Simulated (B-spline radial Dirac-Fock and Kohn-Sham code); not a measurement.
ΔSCF core binding energies without Breit or QED terms, calculated with a B-spline atomic structure program.

A sound run for radon as Rn⁵⁺ in the configuration [Xe] 4f14 5d10 6s2 6p1: The ground state converged in 10 iterations, with total energy -23596.40838 Ha, virial ratio 1.84454 and highest orbital energy -58.79 eV. ΔSCF binding energies: K (1s) 99041.0 eV, L3 (2p3/2) 14724.2 eV, M5 (3d5/2) 2957.3 eV.

A second run, with one unsound setting: The ground state converged in 10 iterations, with total energy -23596.24364 Ha, virial ratio 1.84454 and highest orbital energy -58.78 eV. ΔSCF binding energies: K (1s) 99041.0 eV, L3 (2p3/2) 14724.4 eV, M5 (3d5/2) 2957.4 eV.

```
iter   energy (Ha)        error
   1   -23590.49528361  2.61e+00
   2   -23595.66466756  2.64e-01
   3   -23596.18979024  8.59e-02
   4   -23596.23568458  3.07e-02
   5   -23596.24316021  7.18e-03
   6   -23596.24361812  1.45e-03
   7   -23596.24363804  4.54e-04
   8   -23596.24364018  6.91e-05
   9   -23596.24364021  2.55e-06
  10   -23596.24364021  2.69e-07
```

Q: Which fault fits the second run best?
A. spline order too low
B. too few iterations
C. overfilled shell
D. damping too heavy

A: A. The input had order = 4: order is too low for an accurate radial basis.
